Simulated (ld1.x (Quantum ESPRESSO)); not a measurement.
# dysprosium (Dy): TM pseudisation with PBE, scalar-relativistic reference atom.

Input for ld1.x (Quantum ESPRESSO) 7.5:

```
&input
   title='Dy', zed=66., rel=1, dft='PBE', iswitch=3,
   config='[Xe] 4f10 5d0 6s2 6p0',
   nld=4, rlderiv=2.35, eminld=-6.0, emaxld=5.0, deld=0.02
 /
 &inputp
   pseudotype=2, tm=.true., lloc=0,
   nlcc=.true., new_core_ps=.true.,
   file_pseudopw='Dy.UPF', file_wfcaegen='ae.wfc', file_wfcncgen='nc.wfc', file_beta='beta', file_chi='chi'
 /
4
5P  2  1   6.00   0.00  1.55  1.55  0.0
5D  3  2   0.00   0.00  2.15  2.15  0.0
4F  4  3  10.00   0.00  0.95  0.95  0.0
5S  1  0   2.00   0.00  2.00  2.00  0.0
 &test
   configts(1)='4f10 5s2 5p6 5d0 6s2 6p0'
 /
```

Command:

```bash
ld1.x < Dy.in > Dy.out
```

Resulting log (shortened: banner, matrices, multipoles, cross overlaps and the repeated all-electron block are left out):

```
[... start of the log left out ...]
       r > 0.75 : true rho core
      Core charge pseudized with two Bessel functions
      Integrated core pseudo-charge :  29.06

      Wfc   5P  rcut= 1.545  Using Troullier-Martins method

      Wfc   5D  rcut= 2.139  Using Troullier-Martins method

      Wfc   4F  rcut= 0.961  Using Troullier-Martins method

     ------------------- End of pseudopotential generation -------------------

     Computing logarithmic derivative in   2.34929

       Warning: n=4, l=3 expected 0 nodes, found 1
       Setting wfc to zero for this iteration
       (This warning will only be printed once per wavefunction)

       Warning: n=1, l=0 expected 0 nodes, found 1
       Setting wfc to zero for this iteration
       (This warning will only be printed once per wavefunction)

       Warning: n=2, l=1 expected 0 nodes, found 1
       Setting wfc to zero for this iteration
       (This warning will only be printed once per wavefunction)

       Warning: n=2, l=0 expected 1 nodes, found 0
       Setting wfc to zero for this iteration
       (This warning will only be printed once per wavefunction)

 %%%%%%%%%%%%%%%%%%%%%%%%%%%%%%%%%%%%%%%%%%%%%%%%%%%%%%%%%%%%%%%%%%%%%%%%%%%%%%
     Error in routine run_pseudo (1):
     Errors in PS-KS equation
 %%%%%%%%%%%%%%%%%%%%%%%%%%%%%%%%%%%%%%%%%%%%%%%%%%%%%%%%%%%%%%%%%%%%%%%%%%%%%%

     stopping ...
```

The run stopped because the pseudo-atom solver did not find the valence states with the expected number of nodes, which is the usual sign of a ghost state.

The run took about 0.56 s on one core of a shared server CPU.
